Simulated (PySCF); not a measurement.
Ga(Cl)(OH)2(SH2) (ClGaH4O2S), SMILES S.[OH][Ga]([OH])[Cl] (of its parts, which are bonded in the computed structure), neutral, multiplicity 1. Atoms are numbered in the order given.

```xyz
9

Ga     0.3890    -0.2308     0.0000
Cl    -1.0133    -1.8950     0.0000
O      1.2164     0.2126     1.5352
H      1.0785    -0.4337     2.2392
O      1.2164     0.2126    -1.5352
H      1.0785    -0.4337    -2.2392
S     -1.0066     2.0006     0.0000
H     -0.1738     2.4133    -0.9860
H     -0.1738     2.4133     0.9860
```
Charge 0, spin multiplicity 1.

Geometry optimised at B3LYP-D3(BJ)/def2-SVP. The structure was generated by enumeration; whether it is a known compound was not checked. The values are those of a single conformer.

Level of theory: PySCF 2.14.0 with TDA-PBE/def2-SVPD.

Vertical excitations. The molecule is in vacuum. State labels are in the subgroup Cs.

Task: Estimate the UV-visible absorptions. (The exact figures need the calculation; the answer reports its results.)

Result: 
```tsv
state	symmetry	energy (eV)	λ (nm)	f	main pairs
S1	A"	5.39	230	0.001	HOMO→LUMO 99 %
S2	A'	5.53	224	0.078	HOMO−1→LUMO 91 %
S3	A'	5.65	219	0.002	HOMO→LUMO+1 99 %
S4	A"	5.70	217	0.002	HOMO−1→LUMO+1 94 %
S5	A"	5.75	216	0.040	HOMO−2→LUMO 90 %
S6	A'	5.84	212	0.053	HOMO−3→LUMO 91 %
S7	A'	5.94	209	0.003	HOMO−2→LUMO+1 96 %
S8	A"	6.00	207	0.001	HOMO→LUMO+2 99 %
S9	A"	6.08	204	0.000	HOMO−3→LUMO+1 99 %
S10	A'	6.13	202	0.010	HOMO−1→LUMO+2 88 %
T1	A"	5.16	240	0	HOMO→LUMO 99 %
T2	A'	5.16	240	0	HOMO−1→LUMO 99 %
T3	A"	5.44	228	0	HOMO−2→LUMO 98 %
T4	A"	5.55	223	0	HOMO−1→LUMO+1 98 %
```
Triplets are in the Tamm–Dancoff approximation.
